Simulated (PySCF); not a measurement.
Cost against size for one kind of job: GIAO PBE0/pcSseg-1 NMR shielding, non-relativistic, gas phase (PySCF 2.14.0, density-fitted response routines); work: shieldings, charges and field gradients. Hardware: Arm Neoverse N1, one thread, shared host. The host was shared with other jobs, so the times are rough.

```
             species (SMILES)  atoms  electrons  basis functions  SCF cycles  wall time
           C=C[C@H](F)[SiH2]O     13         56              144          14          ?
               FB(F)CCN[SiH3]     15         64              166          12          ?
               C#CCC[SiH](C)C     19         62              186          14       46 s
            C#CC(C)(C)[SiH2]C     19         62              186          14       54 s
             BCO/C(C#C)=C/C=C     18         64              198          15       63 s
CS[SiH2][Si@H](F)[SiH2][SiH3]     18         98              209          12       66 s
       C=CC[SiH2][GeH2][GeH3]     18        108              217          11       77 s
      C=C(C)[C@@H]1CC[C@H]1CN     24         70              228          14    1.7 min
   C=CN(CC)[Si@@](N)(F)[SiH3]     22         88              232          14       91 s
             CCC/C=C(/C)B(N)P     24         78              235          14       96 s
     CN[Si@@H](N)O[Si](C)(C)C     25         90              247          14       98 s
```

Q: Estimate the withheld figures.

A: `C=C[C@H](F)[SiH2]O`: 30 s; `FB(F)CCN[SiH3]`: 34 s.
